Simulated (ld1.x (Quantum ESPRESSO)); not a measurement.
# Building the TM potential for Ta (Z = 73) (revPBE, scalar-relativistic).

ld1.x (Quantum ESPRESSO) 7.5 was run on this input:

```
&input
   title='Ta', zed=73., rel=1, dft='REVPBE', iswitch=3,
   config='[Xe] 4f14 5d3 6s2 6p0',
   nld=3, rlderiv=2.20, eminld=-7.0, emaxld=5.0, deld=0.02
 /
 &inputp
   pseudotype=2, tm=.true., lloc=-2, rcloc=1.70,
   nlcc=.true., new_core_ps=.true.,
   file_pseudopw='Ta.UPF', file_wfcaegen='ae.wfc', file_wfcncgen='nc.wfc', file_beta='beta', file_chi='chi'
 /
3
5S  1  0   2.00   0.00  1.30  1.30  0.0
5P  2  1   6.00   0.00  2.00  2.00  0.0
5D  3  2   3.00   0.00  1.55  1.55  0.0
 &test
   configts(1)='5s2 5p6 5d3 6s2 6p0'
 /
```

Command:

```bash
ld1.x < Ta.in > Ta.out
```

The program printed (shortened: banner, matrices, multipoles, cross overlaps and the repeated all-electron block are left out):

```
[... start of the log left out ...]
     Warning: convergence not achieved
     Computing logarithmic derivative in   2.20518
     Computing the partial wave expansion
     R is outside the sphere for l=    0 j= 0.00
     R is outside the sphere for l=    1 j= 0.00
     R is outside the sphere for l=    2 j= 0.00

     ---------------------- Testing the pseudopotential ----------------------

     Ta
     scalar relativistic calculation

     atomic number is 73.00   valence charge is 13.00
     dft =REVPBE   lsd =0 sic =0 latt =0  beta=0.20 tr2=1.0E-14
     mesh =1273 r(mesh) = 100.43799 xmin = -7.00 dx = 0.01250

     n l     nl             e AE (Ry)        e PS (Ry)    De AE-PS (Ry)
     1 0     5S   1( 2.00)       -5.36332       -3.49655       -1.86676  !
     2 1     5P   1( 6.00)       -2.89363       -1.08333       -1.81030  !
     3 2     5D   1( 3.00)       -0.26026       -0.00000       -0.26026  !
     2 0     6S   1( 2.00)       -0.39618       -0.00000       -0.39618  !
     3 1     6P   1( 0.00)       -0.10038       -0.03011       -0.07026  !

     eps = 1.5E+00  iter =201

     Etot =  -31209.816332 Ry,  -15604.908166 Ha, -424631.183440 eV
     Etotps =  -210.588813 Ry,    -105.294407 Ha,   -2865.206771 eV

     Ekin =      28.010459 Ry,      14.005229 Ha,     381.101705 eV
     Encl =    -210.762458 Ry,    -105.381229 Ha,   -2867.569328 eV
     Ehrt =     101.316325 Ry,      50.658162 Ha,    1378.478821 eV
     Ecxc =    -120.268441 Ry,     -60.134221 Ha,   -1636.335506 eV
     (Ecc =     -98.427107 Ry,     -49.213553 Ha,   -1339.169010 eV)
     Epseu=      -8.884697 Ry,      -4.442349 Ha,    -120.882461 eV

     ---------------------- End of pseudopotential test ----------------------
```

The run took about 1.9 s on one core of a shared server CPU.
